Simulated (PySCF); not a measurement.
The aim was a calculation of C$_{2}$F$_{4}$, triplet, at a GFN2-xTB geometry (a higher spin typed on purpose: for a closed-shell molecule this is an excited state) with CASSCF(10,8)/6-31G run with PySCF.

The PySCF input:
```python
from pyscf import gto, scf, mcscf
import numpy

mol = gto.M(
    atom='''
F    -1.36521009    0.77125411    0.73541072
C    -0.70184072   -0.21920430    0.12186641
F    -1.48536150   -0.79116183   -0.78735762
C     0.72105290   -0.16067788   -0.09873033
F     1.28524695    0.80985589   -0.83170555
F     1.55251652   -0.53669338    0.86822839
''',
    basis='6-31g',
    spin=2,
    verbose=3,
)

mf = scf.ROHF(mol)
mf.kernel()
mc = mcscf.CASSCF(mf, 55, 10)
mc.fix_spin_(ss=2.0)
mc.kernel()
occ = numpy.linalg.eigvalsh(mc.fcisolver.make_rdm1(mc.ci, mc.ncas, mc.nelecas))[::-1]
ss = mc.fcisolver.spin_square(mc.ci, mc.ncas, mc.nelecas)[0]
print('natural occupations', occ.round(4), ' <S^2>', round(ss, 4))
```

The log (banner, timings and long lists left out):

```
converged SCF energy = -473.208393592212
Traceback (most recent call last):
  File "input.py", line 22, in <module>
  File "site-packages/pyscf/mcscf/mc1step.py", line 870, in kernel
  File "site-packages/pyscf/mcscf/casci.py", line 878, in check_sanity
AssertionError
```

Q: Find the mistake and give the fix.

A: The active space reaches past the basis. The run stops with an error: `AssertionError`. Mend: 8 orbitals.
```diff
 mf.kernel()
-mc = mcscf.CASSCF(mf, 55, 10)
+mc = mcscf.CASSCF(mf, 8, 10)
 mc.fix_spin_(ss=2.0)
```
The mended run converges to -473.27198 Eh.
